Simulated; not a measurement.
Two isomers of CH6O2Si2: A = `O=C([SiH3])O[SiH3]`, B = `O=C[SiH2]O[SiH3]`.

Isolated molecules relaxed with PBE0-D4/def2-TZVP; ΔE leaves out vibrations. CBS: MP2 limit from def2 TZ/QZ plus the TZ coupled-cluster correction, frozen cores. DFT in def2-TZVPP. B3LYP here is the variant with VWN-RPA as its local correlation; programs differ in this. One conformer a species, not always the lowest.

Problem. Which is lower in electronic energy at CCSD(T)/CBS, and by how much? (Best estimate.)

Solution. Computed: B, by 18.9 kcal/mol.

Problem. Give E(B) − E(A) in kcal/mol with r2SCAN-D4, PBE0-D4, B2PLYP, CCSD(T)/def2-TZVPP, ωB97M-V, HF/def2-TZVPP, B3LYP. (Best estimate.)

Solution. The calculation gave: r2SCAN-D4 -15.2, PBE0-D4 -14.9, B2PLYP -17.5, CCSD(T)/def2-TZVPP -17.8, ωB97M-V -17.2, HF/def2-TZVPP -21.4, B3LYP -16.8. None reverses the order clearly.

Largest T1 diagnostic: 0.016.

In def2-TZVPP, CCSD(T) changes the Hartree–Fock value by +3.6 kcal/mol (the triples alone add +1.3 kcal/mol) and MP2 changes it by +3.2 kcal/mol. From PBE to PBE0 (25 % exact exchange), in def2-TZVPP and without D4, E(B) − E(A) moves by −2.4 kcal/mol.

Wall times of runs on species here (11 atoms): PBE0-D4/def2-TZVPP single point (2 runs), 3.3 to 3.4 s each; CCSD(T)/def2-TZVPP single point (2 runs), 2.7 to 3.1 min each. They ran on 4 threads of Arm Neoverse V1. The hosts were shared, and the program was a development build.
